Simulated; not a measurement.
Someone proposes this structure and relaxes it. GeH3O3 (intended: SMILES [OH][Ge]([OH])[OH]), torsions set: O1-Ge2-O3-H6 = 60 deg, O1-Ge2-O4-H7 = 90 deg.

```xyz
7

O     -0.8787    -1.2573    -0.5382
Ge    -0.0502    -0.2893     0.7357
O     -0.2012     1.4064     0.1627
O      1.7005    -0.6623     0.5461
H     -1.6448    -0.8242    -0.9109
H     -1.1003     1.7112     0.0564
H      2.1748    -0.0847    -0.0517
```
Charge 0, spin multiplicity 2.

What does the optimisation end at, by PBE0/def2-TZVP, unrestricted?

After 30 energy evaluations the energy has fallen by 4.73 kcal/mol and the intended bonds are there. The end point (C3): minimum. The set torsions now read 51, 165°.

Final geometry:
Distances (Å): O1–Ge2 1.778, O1–H5 0.962, Ge2–O3 1.778, Ge2–O4 1.778, O3–H6 0.962, O4–H7 0.962; angles (°): Ge2–O1–H5 112.6, O1–Ge2–O3 106.7, O1–Ge2–O4 106.7, O3–Ge2–O4 106.7, Ge2–O3–H6 112.6, Ge2–O4–H7 112.6.

At the end point <S²> = 0.75. Bonds are judged by distance (1.2 times the sum of covalent radii, 1.32 for bridging hydrogen, 1.5 where pieces are held stiffly; atoms across a flat four-ring of two O, N, S or halogen bridges, and doubly bridged s-block atoms, are not joined).
